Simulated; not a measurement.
Consider the formal exchange of groups at the Si–Se bond: `C[Se][SiH2]N` + `CCN` → `CC(N)[SiH2]N` + `C[SeH]`.

Calculated with an electronic-structure code (gas phase, PBE0-D4/def2-TZVP geometries, no zero-point term in ΔE). CCSD(T)/CBS adds triple-zeta CCSD(T) − MP2 to the extrapolated MP2 energy (def2 sets, frozen cores). DFT in def2-TZVPP. B3LYP here is the variant with VWN-RPA as its local correlation; programs differ in this. For Se outer-core shells are correlated without core-valence functions, which leaves a few kJ/mol of doubt a bond. Scalar relativity is left out up to krypton. One conformer a species, not always the lowest.

```
             level  ΔE (kJ/mol)  difference from CCSD(T)/CBS
            PBE-D4         83.8                          1.0
         r2SCAN-D4         84.6                          1.8
           PBE0-D4         84.7                          1.9
          B3LYP-D4         81.7                         -1.1
           ωB97X-V         78.8                         -4.0
           ωB97M-V         78.1                         -4.7
            B2PLYP         83.2                          0.4
               PBE         85.5                          2.7
            r2SCAN         85.2                          2.4
              PBE0         86.1                          3.3
             B3LYP         84.2                          1.4
     HF/def2-TZVPP         87.6                          4.8
    MP2/def2-TZVPP         82.3                         -0.5
SCS-MP2/def2-TZVPP         81.0                         -1.8
   CCSD/def2-TZVPP         78.3                         -4.5
CCSD(T)/def2-TZVPP         78.0                         -4.8
     HF/def2-QZVPP         87.4                          4.6
    MP2/def2-QZVPP         84.9                          2.1
SCS-MP2/def2-QZVPP         83.4                          0.6
      HF/CBS(def2)         87.3                          4.5
     MP2/CBS(def2)         87.0                          4.2
    CCSD/CBS(def2)         83.0                          0.2
       CCSD(T)/CBS         82.8                            0
```

Largest T1 diagnostic among the species: 0.010.

In def2-TZVPP, CCSD(T) changes the Hartree–Fock value by −9.6 kJ/mol (the triples alone add −0.3 kJ/mol) and MP2 changes it by −5.3 kJ/mol.

CCSD(T)/CBS has its own doubt, a few kJ/mol and more with outer-core shells, so smaller differences from it don't rank the levels.

Wall times of runs on species here (6 to 15 atoms): PBE-D4/def2-TZVPP single point (4 runs), 1.2 to 2.8 s each; B3LYP-D4/def2-TZVPP single point (4 runs), 1.6 to 5.5 s each; wB97X-V/def2-TZVPP single point (4 runs), 3.1 to 8.5 s each; wB97M-V/def2-TZVPP single point (4 runs), 4.1 to 13 s each; PBE0-D4/def2-TZVP relaxation (4 runs), 7.5 to 36 s each; CCSD(T)/def2-TZVPP single point (4 runs), 17 s to 12 min each. They ran on 2 to 4 threads of Arm Neoverse V2 (where recorded). Some hosts were shared, so the times are rough. The program was a development build.
